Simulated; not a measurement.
Results of a calculation; reference values are marked as such.
Species: U. Configuration: [Rn] 5f3 7s2 6f1 (not the ground configuration).

Code: a radial shooting solver on a logarithmic mesh with Libxc functionals. Model: scalar-relativistic Kohn-Sham, PW91, spin-polarised, spherical densities, point nucleus; open shells are filled with parallel spins first (spin-orbit coupling, left out, can overturn this in heavy ions).

Energy parts (hartree):
| part | energy |
|---|---|
| total | -27981.2008 |
| kinetic | 32953.9446 |
| electron-nucleus | -70855.3891 |
| Hartree | 10394.2007 |
| exchange-correlation | -473.9571 |

Orbitals (lengths in bohr, moments of r in powers of bohr; <r^-3> diverges for s and p1/2):
orbital  occ.  eigenvalue (hartree)      <r>    <r^-3>
1s down     1             -4267.497  0.01363         -
1s up       1             -4267.497  0.01363         -
2s up       1             -798.0734  0.05726         -
2s down     1             -798.0733  0.05726         -
2p up       3             -662.5921  0.05340     47550
2p down     3             -662.5920  0.05340     47550
3s up       1             -201.6484   0.1478         -
3s down     1             -201.6390   0.1478         -
3p up       3             -164.0621   0.1521     11530
3p down     3             -164.0523   0.1521     11530
3d up       5             -131.5711   0.1383      1281
3d down     5             -131.5635   0.1383      1281
4s up       1             -51.53421   0.3201         -
4s down     1             -51.52788   0.3201         -
4p up       3             -39.26315   0.3449      3032
4p down     3             -39.25787   0.3449      3031
4d up       5             -26.95190   0.3580     306.7
4d down     5             -26.94617   0.3580     306.7
4f up       7             -13.90359   0.3546     68.45
4f down     7             -13.89446   0.3546     68.45
5s up       1             -11.61822   0.6672         -
5s down     1             -11.58617   0.6663         -
5p up       3              -7.83458   0.7519     713.9
5p down     3              -7.79116   0.7506     717.8
5d up       5              -3.86334   0.8844     58.59
5d down     5              -3.80751   0.8824     59.04
6s up       1              -1.99152    1.466         -
6s down     1              -1.92985    1.472         -
6p up       3              -1.07593    1.800     117.5
6p down     3              -1.02737    1.817     114.0
5f up       3              -0.34916    1.445     5.564
7s up       1              -0.30264    3.662         -
7s down     1              -0.29123    3.730         -
6f up       1              -0.01732    15.98  0.003848

The highest occupied level is 6f up at -0.471 eV. The density falls to 0.001 e/bohr^3 at r = 4.98 bohr.

Empty levels of this run are not shown, since the potential may be unsettled where no density lies.

The calculation behind this took 0.74 s of wall time on one thread (processor not recorded).
